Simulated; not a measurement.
Excited configurations of Sg IV: one electron is placed in a higher orbital outside [Rn] 5f14 6d2. The ground configuration is [Rn] 5f14 6d3. All-electron calculation, scalar-relativistic Kohn-Sham, r2SCAN, spin-polarised, spherical densities, finite nucleus; open shells are filled with parallel spins first (spin-orbit coupling, left out, can overturn this in heavy ions); meta-GGA in the generalised Kohn-Sham scheme; Fermi nuclear charge, rms radius 5.97 fm (estimated from 0.836 A^(1/3) + 0.57 fm). Program: a radial shooting solver on a logarithmic mesh with Libxc functionals. Excitation = E - E(ground); binding = E(ion) - E, where the ion is the core of charge +4; n* = 4/sqrt(2 binding) in atomic units, and the quantum defect is n - n*.

| outer orbital | excitation (eV) | binding (eV) | n* | quantum defect | eigenvalue (eV) | <r> (bohr) |
|---|---|---|---|---|---|---|
| 6f | 20.929 | 14.504 | 3.874 | 2.126 | -12.087 | 4.064 |
| 7s | -0.258 | 35.691 | 2.470 | 4.530 | -31.996 | 2.497 |
| 7p | 10.433 | 25.000 | 2.951 | 4.049 | -22.166 | 3.218 |
| 7d | 19.344 | 16.089 | 3.678 | 3.322 | -14.060 | 4.536 |
| 7f | 26.071 | 9.362 | 4.822 | 2.178 | -8.131 | 7.340 |

The Delta-SCF ionisation energy is 35.433 eV (NIST Atomic Spectra Database: 35.5 eV, semi-empirical). Self-interaction in the functional shifts the binding energies and quantum defects, so they are the method's values and not measured ones. Open shells are spherical and high-spin; term and fine-structure splittings are not resolved. Spin-orbit splitting is averaged out at the scalar-relativistic level. A negative excitation energy means that this level of theory puts the configuration below the NIST ground configuration.

Cost: 7 timed runs behind this took 0.41 to 0.51 s of wall time each (median 0.44 s), on one thread of Arm Neoverse N1. The hosts were shared with other jobs.
